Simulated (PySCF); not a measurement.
Species: CH₁₀BNOSi₂.
Z-matrix (Å and degrees, PBE0-D3(BJ)/def2-SVP geometry), rows numbered from 1:
```
C 
O   1  1.4006
B   2  1.3585  1  123.72
N   3  1.4253  2  116.85  1  -179.66
Si  4  1.7564  3  122.38  2   179.58
Si  4  1.7699  3  116.65  2     0.50
H   1  1.1014  2  109.72  3  -120.94
H   1  1.1027  2  111.72  3    -0.28
H   1  1.1015  2  109.72  3   120.37
H   3  1.2137  2  120.74  1     0.33
H   5  1.4947  4  110.69  3   121.06
H   5  1.4906  4  108.68  3     0.79
H   5  1.4949  4  110.71  3  -119.47
H   6  1.4960  4  105.90  3   179.85
H   6  1.4908  4  111.75  3   -61.84
H   6  1.4909  4  111.74  3    61.61
```

Computed with PySCF at PBE0/def2-SVPD, non-relativistic, on one gas-phase PBE0-D3(BJ)/def2-SVP geometry that isn't relaxed in the solvent. The solvent is an IEF-PCM continuum (cavity from Bondi-type radii × 1.2), and excitations are vertical TDDFT with non-equilibrium linear response and a frozen core. Specific hydrogen bonds and non-electrostatic terms are outside this model.

Gas-phase singlets (H = HOMO, L = LUMO):

| state | E (eV) | λ (nm) | f | leading configurations |
| --- | --- | --- | --- | --- |
| S1 | 6.630 | 187 | 0.000 | H→L 97% |
| S2 | 6.933 | 179 | 0.107 | H→L+1 97% |
| S3 | 7.289 | 170 | 0.016 | H→L+2 96% |
| S4 | 7.607 | 163 | 0.020 | H→L+3 45%, H→L+4 39% |
| S5 | 7.688 | 161 | 0.003 | H-1→L+1 84% |

**Question.** Give the list for chloroform (ε = 4.711), n² = 2.09.

**Answer.** 
```json
{"state": "S1", "E (eV)": "6.616", "λ (nm)": "187", "f": "0.000", "leading configurations": "H→L 97%", "change by rank (eV)": "-0.014"}
{"state": "S2", "E (eV)": "6.904", "λ (nm)": "180", "f": "0.136", "leading configurations": "H→L+1 97%", "change by rank (eV)": "-0.029"}
{"state": "S3", "E (eV)": "7.279", "λ (nm)": "170", "f": "0.030", "leading configurations": "H→L+2 97%", "change by rank (eV)": "-0.010"}
{"state": "S4", "E (eV)": "7.583", "λ (nm)": "164", "f": "0.018", "leading configurations": "H→L+3 69%, H→L+4 14%, H-1→L+1 8%", "change by rank (eV)": "-0.024"}
{"state": "S5", "E (eV)": "7.652", "λ (nm)": "162", "f": "0.004", "leading configurations": "H-1→L+1 83%", "change by rank (eV)": "-0.036"}
```

**Question.** How does the list change in acetone (ε = 20.49)?

**Answer.** 
```
state  E (eV)  λ (nm)      f           leading configurations  change by rank (eV)
   S1   6.619     187  0.000                          H→L 97%               -0.011
   S2   6.914     179  0.130                        H→L+1 97%               -0.019
   S3   7.284     170  0.029                        H→L+2 97%               -0.005
   S4   7.585     163  0.017  H→L+3 75%, H→L+4 9%, H-1→L+1 8%               -0.022
   S5   7.655     162  0.004                      H-1→L+1 84%               -0.033
```

**Question.** How do the frontier levels move from gas to acetone?

**Answer.** 
```
orbital  gas (eV)  solvent (eV)  change (eV)                      Löwdin shares, gas                  Löwdin shares, solvent
 LUMO+2      0.57          0.62        +0.05     Si6 20 %, B3 13 %, Si5 12 %, C1 8 %     Si6 25 %, Si5 15 %, B3 9 %, H15 8 %
 LUMO+1      0.31          0.35        +0.04     B3 31 %, O2 16 %, N4 14 %, H10 11 %     B3 30 %, O2 16 %, N4 14 %, H10 10 %
   LUMO      0.22          0.23        +0.01     Si5 22 %, Si6 20 %, B3 13 %, N4 7 %     Si5 21 %, Si6 21 %, B3 13 %, N4 7 %
   HOMO     -7.73         -7.71        +0.02     N4 42 %, O2 14 %, Si5 10 %, Si6 7 %      N4 41 %, O2 15 %, Si5 9 %, Si6 6 %
 HOMO-1     -8.98         -8.91        +0.07      O2 39 %, B3 16 %, H10 14 %, C1 7 %      O2 40 %, B3 16 %, H10 13 %, C1 8 %
 HOMO-2     -9.21         -9.12        +0.09     O2 33 %, C1 13 %, Si6 13 %, H16 8 %      O2 32 %, C1 15 %, Si6 10 %, B3 7 %
 HOMO-3     -9.32         -9.33        -0.01  Si6 25 %, H14 21 %, Si5 15 %, H12 12 %  Si6 24 %, H14 20 %, Si5 17 %, H12 13 %
```

The HOMO–LUMO gap goes from 7.95 to 7.94 eV.

Cost: 3 timed runs behind this (TDDFT PBE0/def2-SVPD; inputs of 16 atoms) took 33 to 40 s of wall time each, on one thread of AMD EPYC 7R43. The hosts were shared with other jobs.
